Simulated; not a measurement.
Consider the ligand exchange at a B–O bond: `NBO[SiH3]` + `N=CO` → `NB/N=C/O` + `O[SiH3]`.

Gas-phase electronic energies from the program, PBE0-D4/def2-TZVP geometries. CCSD(T)/CBS adds triple-zeta CCSD(T) − MP2 to the extrapolated MP2 energy (def2 sets, frozen cores). This one scheme is used for every species. DFT in def2-TZVPP. One conformer a species, not always the lowest.

CCSD(T)/CBS gives +52.8 kJ/mol.

Another level gave +59.4 kJ/mol. Which?
A. BHLYP/def2-TZVPP
B. HF/def2-TZVPP
C. revPBE-D4/def2-TZVPP
D. BLYP/def2-TZVPP

B. HF/def2-TZVPP 59.4, BLYP 49.9, revPBE-D4 44.9, BHLYP 54.9 kJ/mol.

Largest T1 diagnostic among the species: 0.015.

Leaving LDA and LC-ωPBE aside and taking each functional with its dispersion term where it has one, the values, not all of them listed here, spread over 10.9 kJ/mol, from revPBE-D4 to BHLYP-D4. At CCSD(T), def2-SVP lies +7.8 kJ/mol from the extrapolated value and def2-TZVPP +0.4 kJ/mol. In def2-TZVPP, CCSD(T) changes the Hartree–Fock value by −6.2 kJ/mol (the triples alone add −2.0 kJ/mol) and MP2 changes it by −9.5 kJ/mol.

CCSD(T)/CBS has its own doubt, a few kJ/mol and more with outer-core shells, so smaller differences from it don't rank the levels.

Wall times of runs on species here (6 to 10 atoms): revPBE-D4/def2-TZVPP single point (4 runs), 0.75 to 2.5 s each; PBE0-D4/def2-TZVP vibrational analysis (4 runs), 22 s to 2.7 min each. They ran on 2 threads of various AMD EPYC and Arm Neoverse processors (where recorded). Some hosts were shared with other jobs. The program was a development build.
